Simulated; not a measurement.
Consider the isomerisation: `FCO[SiH3]` → `OC[SiH2]F`.

Program: an electronic-structure code. Geometries: PBE0-D4/def2-TZVP. ΔE: electronic, gas phase. CBS: MP2 limit from def2 TZ/QZ plus the TZ coupled-cluster correction, frozen cores. DFT in def2-TZVPP. B3LYP here is the variant with VWN-RPA as its local correlation; programs differ in this. HSE06 is defined as in plane-wave codes. Each species was taken in one conformer, which may not be the lowest.

Question: Is it downhill or uphill in electronic energy at CCSD(T)/CBS, and by how much? (An estimate is asked.)

Answer: The calculation gave: Downhill: ΔE = -18.7 kcal/mol.

Question: What do these levels give: B3LYP-D4, HSE06-D4, BLYP, r2SCANh, r2SCAN0, LC-ωPBE, RPA@PBE/def2-TZVPP, MP2/def2-SVP, CCSD/def2-TZVPP, HF/def2-QZVPP, MP2/CBS(def2), CCSD/CBS(def2)? (Estimate.)

Answer: Computed: B3LYP-D4 -16.6, HSE06-D4 -17.5, BLYP -16.5, r2SCANh -17.2, r2SCAN0 -17.2, LC-ωPBE -17.6, RPA@PBE/def2-TZVPP -15.7, MP2/def2-SVP -13.4, CCSD/def2-TZVPP -17.0, HF/def2-QZVPP -13.6, MP2/CBS(def2) -20.0, CCSD/CBS(def2) -18.6 kcal/mol.

Largest T1 diagnostic among the species: 0.012.

In def2-TZVPP, CCSD(T) changes the Hartree–Fock value by −3.7 kcal/mol (the triples alone add −0.1 kcal/mol) and MP2 changes it by −5.0 kcal/mol. At CCSD(T), def2-SVP lies +6.7 kcal/mol from the extrapolated value and def2-TZVPP +1.6 kcal/mol.

Wall-clock times of runs on species here (9 atoms): LC-wPBE/def2-TZVPP single point (2 runs), 2.8 to 3 s each; CCSD(T)/def2-SVP single point (2 runs), 3.4 to 3.5 s each; PBE0-D4/def2-TZVP relaxation (2 runs), 35 to 45 s each; PBE0-D4/def2-TZVP vibrational analysis (2 runs), 2 to 2.2 min each. They ran on 2 threads of Arm Neoverse V1. The hosts were shared, and the program was a development build.
